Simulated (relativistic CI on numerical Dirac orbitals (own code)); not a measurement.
Radial Dirac CI calculation of C⁴⁺.

Command:

```sh
python run_levels.py task.json out
```

Input:

```
atom C  Z=6  charge=4  electrons=2
nucleus A=12  rms_radius_fm=2.4702
hamiltonian dirac-coulomb  breit=on  qed=on  c_scale=1
orbitals kli  potential=per-configuration
slater_scale 1
correlation none
mixing on
grid step=0.0125 r_max=24.9
scf mixing=0.4 start=green max_iterations=150 tolerance=2e-08 node_fill=0.05
configurations
  1s2
  1s 2s
end
```

Output:

```
SCF 1: 1s2
 iter      energy (Ha)   residual   last orbital (Ha)
    1       -32.266344   5.30e-01    -16.96899
    2       -32.338016   3.12e-01    -15.89351
    3       -32.375935   4.86e-03    -14.41010
    4       -32.375981   2.04e-03    -14.43238
    5       -32.375984   3.22e-05    -14.42299
    6       -32.375984   9.74e-06    -14.42318
    7       -32.375984   2.80e-08    -14.42314
    8       -32.375984   1.78e-09    -14.42314
SCF 2: 1s 2s
 iter      energy (Ha)   residual   last orbital (Ha)
    1       -21.350047   2.93e-01     -3.67671
    2       -21.367961   1.71e-01     -3.54551
    3       -21.375791   6.06e-03     -3.37086
    4       -21.376159   7.56e-04     -3.36627
    5       -21.376147   4.54e-05     -3.36570
    6       -21.376148   3.72e-07     -3.36573
    7       -21.376148   6.30e-08     -3.36573
    8       -21.376148   1.70e-10     -3.36573
orbital energies (Ha): 1s -14.4231
configuration averages (Ha): Dirac-Coulomb, Breit, QED
  1s2                            -32.375984    0.002447    0.001594
  1s 2s                          -21.376148    0.000105    0.000966
levels: no., configuration, term, J, E (cm-1), weight
   1 1s2                    1S   0                0.0  1.00
   2 1s 2s                  3S   1          2402183.9  1.00
   3 1s 2s                  1S   0          2447138.5  1.00
lowest total energy -32.371943 Ha
end: converged
```

Against the reference input this run has: end of the grid at 24.9 bohr. The reference run ends at -32.371943 Ha with Breit and QED terms. The change (end of the grid at 24.9 bohr) leaves the energy and the levels as they were.

With so few configurations and no correlation, terms lie too far apart (by 10 to 50 % or more near neutrality), their order can be wrong, and levels of other configurations are missing.

Run time about 0.062 s of CPU on one thread of Neoverse-N1 (shared host).
